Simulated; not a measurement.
```yaml
crystal:
  periodic: [false, false, false]
  atoms:
    - {symbol: D, position_ang: [-0.133189, -2.083719, 0.395009]}
    - {symbol: B, position_ang: [-0.277624, -0.840388, 0.026285]}
    - {symbol: C, position_ang: [0.409285, 0.511750, 0.095002]}
    - {symbol: Te, position_ang: [-1.563403, 0.473977, -0.993965]}
    - {symbol: H, position_ang: [1.237277, 0.756387, -0.563759]}
    - {symbol: H, position_ang: [0.369753, 1.117895, 0.995229]}
basis:
  gaussian: {orbitals: ANO-RCC-VTZP}
hamiltonian: {xc: {name: B97M-V}}
accuracy: high
output: {forces: true}
```

```sh
$ dft run in.yaml --threads 2 --pin off --events-out ev --progress --plain --max-ram 4352MiB
```

Output, abridged:

```
Error: YAML parse error: error: line 4 column 16: `D` is not an element symbol (H … Og, case-exact)
 --> <input>:4:16
2 |   periodic: [false, false, false]
3 |   atoms:
4 |     - {symbol: D, position_ang: [-0.133189, -2.083719, 0.395009]}
5 |     - {symbol: B, position_ang: [-0.277624, -0.840388, 0.026285]}
6 |     - {symbol: C, position_ang: [0.409285, 0.511750, 0.095002]}
```

(1) Something in this input is off. What?

## Answers

(1) An element symbol is wrong. The input was rejected before any iteration.
